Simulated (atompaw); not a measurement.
## Plane-wave convergence, PAW (atompaw) potential for iridium (Ir)

Ir, PAW, made with atompaw 4.2.0.5 (LDA (PW92), scalar-relativistic). Core [Kr] 4d10 4f14, reference 5s2 5p6 5d7 6s1.75 6p0.25. Waves: 5s (bound); 6s (bound); 5p (bound); 6p (bound); 5d (bound); 5d channel at 0.55 Ry. Local part: troulliermartins scheme with l = 3 at 1 Ry, radius 2.00 bohr. Core correction: smooth core density matched at 1.80 bohr. Augmentation charge: besselshape compensation charge, radius 2.00 bohr; PAW radius 2.55 bohr; waves and projectors: bloechl.

The pseudo-atom Hamiltonian at the reference potential is diagonalised in spherical Bessel functions j_l(qr) that vanish at 20 bohr, with q² up to the cutoff. All-electron valence levels (Ry): 5s -7.2615, 6s -0.5101, 5p -4.0738, 6p -0.1197, 5d -0.5752.

**Question.** How do the lowest levels (Ry) of each channel move with the cutoff, and are there ghosts?

**Answer.**

```
cutoff (Ry)     s #1     s #2     p #1     p #2     d #1    d #2    f #1  Σ f·Δε (mRy)
          8  -5.6577  -0.4090  -2.1658  -0.0455  -0.0474  0.0612  0.1009       18546.0
         12  -6.7285  -0.4660  -3.0670  -0.0779  -0.2017  0.0546  0.1009        9809.2
         15  -6.9947  -0.4813  -3.5562  -0.0961  -0.2875  0.0532  0.1009        5709.4
         21  -7.2340  -0.5024  -3.9120  -0.1105  -0.4651  0.0515  0.1009        1812.6
         30  -7.2577  -0.5091  -4.0613  -0.1185  -0.5508  0.0509  0.1009         256.0
         40  -7.2587  -0.5098  -4.0730  -0.1196  -0.5739  0.0508  0.1009          20.4
         45  -7.2595  -0.5098  -4.0732  -0.1197  -0.5749  0.0508  0.1009          10.5
         55  -7.2610  -0.5100  -4.0733  -0.1197  -0.5752  0.0508  0.1009           4.5
         70  -7.2615  -0.5101  -4.0737  -0.1197  -0.5752  0.0508  0.1009           1.0
         80  -7.2615  -0.5101  -4.0738  -0.1197  -0.5752  0.0508  0.1009           0.3
        100  -7.2615  -0.5101  -4.0738  -0.1197  -0.5752  0.0508  0.1009           0.1
        400  -7.2615  -0.5101  -4.0738  -0.1197  -0.5752  0.0508  0.1009           0.0
```

Result: no extra level below or beside the all-electron valence levels (s, p, d, f tested); 10 mRy is reached at 50 Ry and 1 mRy at 80 Ry.

Run time: the atompaw run behind this took 14 s on one thread (processor not recorded).
